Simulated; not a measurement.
Reaction (redistribution): `[Cl][SnH3]` + `C#C[Si](Cl)(Cl)Cl` → `C#[C][SnH2][Cl]` + trichlorosilane

Gas-phase electronic energies from the program, PBE0-D4/def2-TZVP geometries. CBS: MP2 limit from def2 TZ/QZ plus the TZ coupled-cluster correction, frozen cores. This one scheme is used for every species. Functionals use def2-TZVPP. def2 core potentials past Kr. For Sn outer-core shells are correlated without core-valence functions, which leaves a few kJ/mol of doubt a bond.

```
             level  ΔE (kJ/mol)
        r2SCAN0-D4         23.6
           ωB97X-V         18.3
RPA@PBE/def2-TZVPP         11.8
     CCSD/def2-SVP         19.7
```

Question: What does CCSD(T)/CBS give? (Best estimate.)

Answer: the program gave: +14.6 kJ/mol. The listed levels differ from it by 9.0, 3.7, -2.8, 5.1 kJ/mol.

Largest T1 diagnostic among the species: 0.013.

At CCSD(T), def2-SVP lies +5.9 kJ/mol from the extrapolated value and def2-TZVPP −0.0 kJ/mol. Leaving LDA and LC-ωPBE aside and taking each functional with its dispersion term where it has one, the values, not all of them listed here, spread over 14.8 kJ/mol, from B2PLYP to B97M-V. LDA lies +8.2 kJ/mol from PBE without D4.

CCSD(T)/CBS has its own doubt, a few kJ/mol and more with outer-core shells, so smaller differences from it don't rank the levels.

Wall-clock times of runs on species here (5 to 7 atoms): CCSD(T)/def2-SVP single point (4 runs), 0.65 to 9.5 s each; PBE0-D4/def2-TZVP vibrational analysis (3 runs), 15 s to 1.9 min each. They ran on 2 to 4 threads of Arm Neoverse V2 (where recorded). Some hosts were shared with other jobs. The program was a development build.
